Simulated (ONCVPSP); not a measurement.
**Th (Z = 90), ONCV: configuration errors across variants**

ONCVPSP 4.0.1 input, shortened (lines: element, Z, core and valence counts, functional; n l f; lmax; l rc ep ncon nbas qcut; lloc lpopt rc5 dvloc0; l nproj debl; icmod fcfact rcfact), PBEsol, scalar-relativistic:

```
  Th 90.00   13    5  -116133      upf
    1    0    2.00
    2    0    2.00
    2    1    6.00
    3    0    2.00
    3    1    6.00
    3    2   10.00
    4    0    2.00
    4    1    6.00
    4    2   10.00
    4    3   14.00
    5    0    2.00
    5    1    6.00
    5    2   10.00
    6    0    2.00
    6    1    6.00
    6    2    2.00
    7    0    1.75
    7    1    0.25
    3
    0    2.30    0.00    4    8    5.20
    1    3.40    0.00    3    7    3.60
    2    4.00    0.00    4    9    3.10
    3    3.70    0.02    3    6    3.00
    4    1    1.70   -1.00
    0    2    2.70
    1    2    2.40
    2    2    3.50
    3    2    2.30
    3    5.00    1.60
```

In the f channel the program set the typed energies aside and used -0.153, 2.147 Ha.

All-electron excitation energies from the reference (eV): (1) 6s2 6p6 6d2 7s2 7p0 -0.810; (2) 6s2 6p6 6d2 7s1 7p0 6.121; (3) 6s2 6p6 6d2 7s0 7p0 18.325; (4) 6s2 6p6 6d3 7s0 7p0 7.046.

Errors AE − PS in meV (a dash: test not solved or not reliable):

```tsv
change	(1)	(2)	(3)	(4)	bound ghosts	GHOST(+) flags above zero
base	-0.3	-18	-129	-20	none	s, d, f
core correction Teter function, fcfact 5, rcfact 1.96	-0.6	-21	-181	-42	none	s, d, f
core correction Teter function, fcfact 2.75, rcfact 1.1	-0.3	-18	-126	-9.0	none	s, d, f
```

(1) Give the same row for: p: qcut 3.8.

## Answers

(1) -0.3, -18, -128, -20; bound ghosts: none; GHOST(+) flags above zero: s, d, f.

Cost: 4 timed runs behind this took 7.4 to 7.6 s of wall time each, on one thread (processor not recorded).
